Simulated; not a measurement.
`C#[C][Hf]([F])([F])[F]` + H₂Se → `[F][Hf]([F])([F])[SeH]` + `C#C` at 500 K and 1 bar (ligand exchange at the Hf–C bond).

Isolated molecules relaxed with PBE0-D4/def2-TZVP; ΔE leaves out vibrations. CCSD(T)/CBS adds triple-zeta CCSD(T) − MP2 to the extrapolated MP2 energy (def2 sets, frozen cores). This one scheme is used for every species. Elements past krypton have def2 core potentials. For Hf, Se outer-core shells are correlated without core-valence functions, which leaves a few kJ/mol of doubt a bond. Scalar relativity is left out up to krypton. One conformer a species, not always the lowest.

```
                 species  CCSD(T)/CBS energy (Eh)  H − E (kJ/mol)  S (J/(mol·K))
`C#[C][Hf]([F])([F])[F]`               -424.18412           111.6          438.4
                    H₂Se              -2401.89790            53.1          237.8
`[F][Hf]([F])([F])[SeH]`              -2748.87958            81.4          455.4
                   `C#C`                -77.22717            90.7          225.3
```

H − E and S are ideal-gas, rigid-rotor, harmonic terms from PBE0-D4/def2-TZVP, for one conformer and one mirror image of each species. 1 Eh = 2625.50 kJ/mol, R = 8.31446 J/(mol·K).

Task: By hand: ΔE, ΔH, ΔS and ΔG.

Result: ΔE = (-2748.87958) + (-77.22717) − (-424.18412) − (-2401.89790) = -0.02473 Eh = -64.9 kJ/mol. Δ(H − E) = 81.4 + 90.7 − 111.6 − 53.1 = 7.4, so ΔH = -57.5 kJ/mol. ΔS = 455.4 + 225.3 − 438.4 − 237.8 = 4.5 J/(mol·K). ΔG = -57.5 − 500 × (4.5)/1000 = -59.8 kJ/mol.

Task: By hand: the equilibrium constant, and the temperature at which ΔG would vanish if ΔH and ΔS stayed fixed.

Result: log₁₀ K = −ΔG/(RT ln 10) = 6.2. ΔH and −TΔS have one sign here, so there is no such temperature. One of them is within its doubt of zero, so this could turn.

The number of gas molecules stays the same, so ΔS is small and ΔH decides. A doubt of 5 kJ/mol in ΔE shifts log₁₀ K by 0.5 here. Other conformers and mirror images would add mixing entropy, several J/(mol·K) or more a flexible species. Modes under 60 cm⁻¹, often nearly free rotors, make the harmonic entropy too high. These are equilibria of isolated gas molecules and say nothing of rates. Largest T1 diagnostic: 0.016 (customary marks: 0.02 for closed shells, 0.045 for open ones).

Wall times of runs on species here (3 to 7 atoms): PBE0-D4/def2-TZVP relaxation (4 runs), 2.4 to 70 s each; PBE0-D4/def2-TZVP vibrational analysis (4 runs), 4.5 s to 1.7 min each. They ran on 2 to 4 threads of various AMD EPYC and Arm Neoverse processors (where recorded). Some hosts were shared, so the times are rough. The program was a development build.
